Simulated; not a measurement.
Task: Charge is removed step by step from the 2s down level of K3+, starting from [He] 2s(up 1, down 1) 2p6 3s2 3p4. Level of theory: scalar-relativistic Kohn-Sham, PBE, spin-polarised, spherical densities, point nucleus; open shells are filled with parallel spins first (a radial shooting solver on a logarithmic mesh with Libxc functionals). At the starting occupation the eigenvalue is -395.52 eV. Estimate the energy to remove one whole electron from this level, the eigenvalue at the end, and how far E(n) bends from a straight line.

Result: Delta-SCF 416.98 eV; final eigenvalue -438.74 eV; the deviation from the straight line is -5.406 eV at 0.5 electron removed, the largest on the grid computed. Slater's transition state (half an electron removed) gives 416.98 eV. Integrating minus the eigenvalue over the occupation (Janak's theorem) gives 417.03 eV. In this scalar-relativistic scheme the density is built from large components alone, so the theorem holds only approximately. The mean slope of the eigenvalue, de/dn, is 43.2 eV per electron.

Run times: 11 timed runs behind this took 0.14 to 0.15 s of wall time each (median 0.14 s), on one thread (processor not recorded).
